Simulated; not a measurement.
Species: Am61+. Configuration: [Ar] 3d10 4s2 4p4.

All-electron calculation, non-relativistic Kohn-Sham, LB94 model potential, spin-polarised, spherical densities, point nucleus; open shells are filled with parallel spins first (spin-orbit coupling, left out, can overturn this in heavy ions); relativity is left out, which matters for an element this heavy. Program: a radial shooting solver on a logarithmic mesh with Libxc functionals.

Energy parts (eV):
part                   energy
kinetic             670320.49
electron-nucleus  -1444984.58
Hartree             113418.87
(The LB94 potential has no energy functional, so no total or exchange-correlation energy is given.)

Orbitals (lengths in bohr, moments of r in powers of bohr; <r^-3> diverges for s and p1/2):
orbital  occ.  eigenvalue (eV)  <r^-3>
1s up       1        -111263.8       -
1s down     1        -111263.7       -
2s up       1        -22407.95       -
2s down     1        -22406.56       -
2p up       3        -21839.13   31330
2p down     3        -21836.60   31320
3s up       1        -8213.457       -
3s down     1        -8213.209       -
3p up       3        -7942.285    7452
3p down     3        -7941.499    7445
3d up       5        -7446.395    1362
3d down     5        -7445.477    1361
4s up       1        -4151.587       -
4s down     1        -4146.038       -
4p up       3        -4028.224    2621
4p down     1        -4023.356    2640

The highest occupied level is 4p down at -4023.4 eV. Spin moment in Bohr magnetons: 2. Summed over all electrons, <r^2> = 1.091 bohr^2, which gives a Langevin (diamagnetic) susceptibility term of -0.864 x 10^-6 cm^3/mol. The electron density at the nucleus is 6.208e+05 e/bohr^3. The spin density at the nucleus is -5.74 e/bohr^3 (1s -6.73, 2s 6.81, 3s 10.89, 4s -16.71).

Cost: the calculation behind this needed 0.13 s of wall time on one thread (processor not recorded).
